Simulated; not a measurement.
Input:

Input:
```yaml
crystal:
  periodic: [false, false, false]
  atoms:
    - {symbol: B, position_ang: [0.81063465, -0.63078751, 0.69123864]}
    - {symbol: Br, position_ang: [1.14719120, 0.35726210, -1.17771842]}
    - {symbol: Br, position_ang: [-1.26299615, -0.26714960, 1.07897004]}
basis:
  gaussian:
    orbitals: def2-TZVPD
hamiltonian:
  xc: {name: BLYP}
total_charge: -1
output: {forces: true}
```

### Question
Which total energy does the run end on?

### Answer
-5173.25883 Eh (BLYP/def2-TZVPD). The basis has 151 functions.
